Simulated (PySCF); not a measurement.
## SnEt(OMe)3: computed shieldings and shifts

SnEt(OMe)3, C5H14O3Sn, point group C1.

Geometry (Å), atoms numbered from 1 in this order:
```xyz
23

Sn   -0.106   -0.110    0.264
C    -0.028   -0.108    2.398
C     0.303    1.278    2.936
H     0.729   -0.855    2.682
H    -1.004   -0.473    2.751
H     0.340    1.269    4.038
H     1.281    1.629    2.575
H    -0.449    2.022    2.634
O     1.728    0.220   -0.413
C     1.934    0.691   -1.715
H     1.848   -0.111   -2.474
H     2.954    1.105   -1.788
H     1.228    1.494   -1.999
O    -1.245    1.338   -0.445
C    -2.236    1.133   -1.414
H    -2.067    0.232   -2.031
H    -2.269    2.006   -2.089
H    -3.237    1.032   -0.953
O    -0.785   -1.711   -0.695
C     0.061   -2.783   -0.998
H     1.035   -2.465   -1.418
H    -0.433   -3.422   -1.750
H     0.275   -3.421   -0.117
```

GIAO calculations in PySCF 2.14 on the PBE0-D3(BJ)/def2-SVP structure: isolated species, scalar relativity only through the core potential, equivalent atoms averaged; basis pcSseg-1 (def2-TZVP on Sn).

Problem. Give the isotropic shieldings (ppm) with B3LYP, PBE0.

Solution. 
```csv
atoms,environment,B3LYP,PBE0
O9/O14/O19,"oxygen bonded to C, Sn",301.8,311.7
C10/C15/C20,"carbon bonded to O, 3 H",122.9,129.1
C2,"carbon bonded to C, Sn, 2 H",164.3,171.7
C3,"carbon bonded to C, 3 H",168.3,174.4
H11/H12/H13/H16/H17/H18/H21/H22/H23,hydrogen on a carbon bonded to O,27.47,27.41
H6/H7/H8,hydrogen on a carbon bonded to C,30.05,29.97
H4/H5,"hydrogen on a carbon bonded to C, Sn",30.15,30.09
HOMO–LUMO gap (eV),–,6.14,6.69
```

Problem. And the chemical shifts, against references computed in the same way?

Solution. 
```tsv
atoms	nucleus, reference	B3LYP	PBE0
O9/O14/O19	¹⁷O, H2O	32.2	22.8
C10/C15/C20	¹³C, TMS	56.3	55.3
C2	¹³C, TMS	14.9	12.7
C3	¹³C, TMS	10.9	10.0
H11/H12/H13/H16/H17/H18/H21/H22/H23	¹H, TMS	3.92	3.86
H6/H7/H8	¹H, TMS	1.33	1.30
H4/H5	¹H, TMS	1.23	1.18
```

Problem. Which part of the shielding of O9/O14/O19 depends on the functional?

Solution. Diamagnetic: B3LYP 402, PBE0 401 ppm; paramagnetic: B3LYP -100, PBE0 -89 ppm. The diamagnetic part, set mainly by inner electrons, hardly moves; the paramagnetic part goes with low-lying magnetically allowed excitations and carries the spread.

Sn is described by an effective core potential, so it has no shielding of its own here; spin–orbit effects on the atoms bonded to it, which can be large, are absent, and the values of these neighbours are rough. Experimental scales use liquid or dissolved standards, which lie at an offset from isolated H2O (liquid H2O: subtract about 36 ppm).

Wall time of the runs with 23 atoms in the input: B3LYP/pcSseg-1 Sn:def2-TZVP NMR shielding, 2.1 min; PBE0/pcSseg-1 Sn:def2-TZVP NMR shielding, 2.5 min. They ran on one thread of Arm Neoverse N1. Each time covers all that its run computed. The hosts were shared with other jobs.
